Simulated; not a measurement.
Values are calculated unless marked as measured or tabulated.
Isoelectronic series with 8 electrons, each ion in its NIST ground configuration. Level of theory: scalar-relativistic Kohn-Sham, PBE, spin-polarised, spherical densities, point nucleus; open shells are filled with parallel spins first (spin-orbit coupling, left out, can overturn this in heavy ions) (a radial shooting solver on a logarithmic mesh with Libxc functionals). Total energies (hartree) and orbital eigenvalues (hartree) (* marks an orbital that is empty in some or all of the ions):

| ion | configuration | E (hartree) | 3s up* | 2p down | 2p up |
|---|---|---|---|---|---|
| Xe46+ | [He] 2s2 2p4 | -4984.99779 | -132.9341 | -298.2256 | -299.8328 |
| Pr51+ | [He] 2s2 2p4 | -6027.6676 | -163.4883 | -364.5940 | -366.3696 |
| Gd56+ | [He] 2s2 2p4 | -7184.8137 | -197.6806 | -438.0856 | -440.0317 |
| Tm61+ | [He] 2s2 2p4 | -8462.7962 | -235.7244 | -518.8755 | -520.9943 |
| W66+ | [He] 2s2 2p4 | -9869.2245 | -277.8763 | -607.1570 | -609.4511 |
| Au71+ | [He] 2s2 2p4 | -11413.2769 | -324.4475 | -703.1433 | -705.6153 |
| Po76+ | [He] 2s2 2p4 | -13106.1461 | -375.8187 | -807.0678 | -809.7209 |
| Ac81+ | [He] 2s2 2p4 | -14961.6771 | -432.4624 | -919.1859 | -922.0236 |
| Pu86+ | [He] 2s2 2p4 | -16997.3113 | -494.9746 | -1039.776 | -1042.802 |
| Es91+ | [He] 2s2 2p4 | -19235.5355 | -564.1241 | -1169.140 | -1172.359 |
| Rf96+ | [He] 2s2 2p4 | -21706.2182 | -640.9308 | -1307.605 | -1311.022 |
| Mt101+ | [He] 2s2 2p4 | -24450.6047 | -726.7986 | -1455.522 | -1459.143 |

Timing: 12 timed runs behind this took 0.07 to 0.11 s of wall time each (median 0.09 s), on one thread (processor not recorded).
